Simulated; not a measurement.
The gradient vanishes at this geometry of Cl3MnO2, reached from a start meant as MnO2Cl3.

```xyz
6

Mn    -0.0888    -0.0644    -0.0438
O      1.4804     0.2540     0.7073
O      0.6992     1.3297     0.7074
Cl    -1.3670     1.1475    -1.1864
Cl    -1.3925    -1.0120     1.2306
Cl     0.6687    -1.6547    -1.1862
```
Charge 0, spin multiplicity 1.

Question: Is this stationary point a minimum or a saddle point for PBE0-D3(BJ)/def2-TZVP, restricted? Give the evidence from the Hessian.

Answer: Minimum. Vibrational wavenumbers (cm⁻¹): 111, 134, 143, 194, 206, 246 (the lowest ones). The finite-difference Hessian keeps the D3 coordination weights fixed.
